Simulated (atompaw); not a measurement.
# Ho: PAW (atompaw) pseudisation with LDA (PW92), scalar-relativistic reference atom.

holmium (Ho), PAW, made with atompaw 4.2.0.5 (LDA (PW92), scalar-relativistic). Core [Kr] 4d10, reference 4f11 5s2 5p6 5d0 6s2 6p0. Waves: 5s (bound): rc 1.70 bohr; 6s (bound): rc 2.70 bohr; 5p (bound): rc 1.85 bohr; 6p (bound, empty): rc 2.20 bohr; 5d (bound, empty): rc 2.70 bohr; 5d channel at 0.6 Ry: rc 2.70 bohr; 4f (bound): rc 1.30 bohr; 4f channel at 3.95 Ry: rc 1.30 bohr. Local part: troulliermartins scheme with l = 4 at 0.5 Ry, radius 1.95 bohr. Core correction: smooth core density matched at 2.35 bohr. Augmentation charge: gaussian compensation charge, radius 2.65 bohr; PAW radius 2.70 bohr; waves and projectors: custom rrkj gramschmidtortho.

Results:

* Cutoffs needed: 110 Ry and 180 Ry (the cutoffs (Ry, on a coarse ladder) from which the occupation-weighted sum of valence levels, in a spherical-Bessel basis at the reference potential, stays within 10 and 1 mRy of its value at 400 Ry)
* Ghost test: no extra level below or beside the all-electron valence levels (s, p, d, f tested) (spherical-Bessel basis up to 400 Ry, 20 bohr box)
* Lowest eigenvalue of the overlap operator: 0.16 (p channel)
* Overlap eigenvalues printed by atompaw (projector basis): 0.0794, 0.241, 0.359, 0.46, 5.93, 60.6, 70.5, 198
* Share of each valence orbital outside the PAW sphere: 5s 1 %, 6s 83 %, 5p 4 %, 6p 96 %, 5d 58 %, 4f 1 %

Generation and tests took about 1.9 min on one core of a shared server CPU.
